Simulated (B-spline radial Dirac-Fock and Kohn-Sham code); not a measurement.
Method: multi-electron Dirac-Fock with separately optimised hole states, Breit and Lamb-shift corrections added in first order. Computed with a radial atomic solver. Electron correlation is not included.

Question: Identify the element and charge state from the binding energies below (tabulated ground configuration; the least bound level is included).

| level | binding energy (eV) |
| --- | --- |
| L1 | 32854.6 |
| M1 | 8764.1 |
| N2 | 2255.5 |
| O3 | 397.9 |
| P1 | 130.1 |
| P3 | 69.46 |
| P4,5 | 33.22 |

Answer: Sg³⁺: Z = 106 with 103 electrons, [Rn] 5f14 6d3.
